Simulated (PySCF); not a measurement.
FGe, charge +1, singlet, geometry from GFN2-xTB (a state made from the parent by changing its charge); TPSS/6-31G* in PySCF.

The PySCF input:
```python
from pyscf import gto, scf, dft

mol = gto.M(
    atom='''
F    -0.000000   -0.000000   -1.329701
Ge    0.000000    0.000000    0.373978
''',
    basis='6-31g*',
    charge=1,
    spin=0,
    verbose=4,
)

mf = dft.RKS(mol)
mf.xc = 'tpss'
mf.grids.level = 7
mf.kernel()
```

Output, abridged:

```
PySCF version 2.14.0

[INPUT] verbose = 4
[INPUT] num. atoms = 2
[INPUT] num. electrons = 40
[INPUT] charge = 1
[INPUT] spin (= nelec alpha-beta = 2S) = 0
[INPUT] symmetry False subgroup None
[INPUT] Mole.unit = angstrom
[INPUT] Symbol           X                Y                Z      unit          X                Y                Z       unit  Magmom
[INPUT]  1 F      0.000000000000   0.000000000000  -1.329701000000 AA    0.000000000000   0.000000000000  -2.512770717560 Bohr   0.0
[INPUT]  2 Ge     0.000000000000   0.000000000000   0.373978000000 AA    0.000000000000   0.000000000000   0.706715996613 Bohr   0.0

nuclear repulsion = 89.4552534514777
number of shells = 18
number of NR pGTOs = 122
number of NR cGTOs = 46
basis = 6-31g*
ecp = {}

******** <class 'pyscf.dft.rks.RKS'> ********
method = RKS
initial guess = minao
damping factor = 0
level_shift factor = 0
DIIS = <class 'pyscf.scf.diis.CDIIS'>
diis_start_cycle = 1
diis_space = 8
diis_damp = 0
SCF conv_tol = 1e-09
SCF conv_tol_grad = None
SCF max_cycles = 50
direct_scf = True
direct_scf_tol = 1e-13
XC library pyscf.dft.libxc version 7.1.2
    S. Lehtola, C. Steigemann, M. J. T. Oliveira, and M. A. L. Marques,  SoftwareX 7, 1–5 (2018)
XC functionals = tpss
    J. Tao, J. P. Perdew, V. N. Staroverov, and G. E. Scuseria,  Phys. Rev. Lett. 91, 146401 (2003)
    J. P. Perdew, J. Tao, V. N. Staroverov, and G. E. Scuseria,  J. Chem. Phys. 120, 6898 (2004)
    J. Tao, J. P. Perdew, V. N. Staroverov, and G. E. Scuseria,  Phys. Rev. Lett. 91, 146401 (2003)
    J. P. Perdew, J. Tao, V. N. Staroverov, and G. E. Scuseria,  J. Chem. Phys. 120, 6898 (2004)
radial grids:
    Treutler-Ahlrichs [JCP 102, 346 (1995); DOI:10.1063/1.469408] (M4) radial grids

becke partition: Becke, JCP 88, 2547 (1988); DOI:10.1063/1.454033
pruning grids: <function nwchem_prune>
grids dens level: 7
symmetrized grids: False
atomic radii adjust function: <function treutler_atomic_radii_adjust>
small_rho_cutoff = 0
Set gradient conv threshold to 3.16228e-05
Initial guess from minao.
tot grids = 175872
init E= -2175.95125501455
  HOMO = -0.339979999943901  LUMO = -0.118285384997924  gap/eV = 6.03262
cycle= 1 E= -2176.1177999812  delta_E= -0.167  |g|= 0.858  |ddm|= 1.39
  HOMO = -0.507840522649637  LUMO = -0.363787897766583  gap/eV = 3.91987
cycle= 2 E= -2171.98948690025  delta_E= 4.13  |g|= 4.22  |ddm|= 3.36
  HOMO = -0.634228822018732  LUMO = -0.410344567609529  gap/eV = 6.09220
cycle= 3 E= -2176.22876234409  delta_E= -4.24  |g|= 0.423  |ddm|= 2.88
  HOMO = -0.603755347856856  LUMO = -0.397733907902105  gap/eV = 5.60613
cycle= 4 E= -2176.24249151863  delta_E= -0.0137  |g|= 0.214  |ddm|= 0.364
  HOMO = -0.610174815691797  LUMO = -0.39999222355093  gap/eV = 5.71936
cycle= 5 E= -2176.24897814756  delta_E= -0.00649  |g|= 0.0497  |ddm|= 0.0777
  HOMO = -0.610047447853518  LUMO = -0.398381343608905  gap/eV = 5.75973
cycle= 6 E= -2176.24955335683  delta_E= -0.000575  |g|= 0.0117  |ddm|= 0.0421
  HOMO = -0.609958350293621  LUMO = -0.397649846614022  gap/eV = 5.77721
cycle= 7 E= -2176.2495808134  delta_E= -2.75e-05  |g|= 0.000706  |ddm|= 0.00923
  HOMO = -0.609933170019515  LUMO = -0.397607395684137  gap/eV = 5.77768
cycle= 8 E= -2176.24958090088  delta_E= -8.75e-08  |g|= 4.6e-05  |ddm|= 0.000497
  HOMO = -0.609922996864817  LUMO = -0.397599521445849  gap/eV = 5.77762
cycle= 9 E= -2176.2495809017  delta_E= -8.18e-10  |g|= 7.53e-06  |ddm|= 9.62e-05
  HOMO = -0.609921936826929  LUMO = -0.397599737560984  gap/eV = 5.77758
Extra cycle  E= -2176.24958090161  delta_E= 9.14e-11  |g|= 2.31e-05  |ddm|= 2.32e-05
converged SCF energy = -2176.24958090161
```
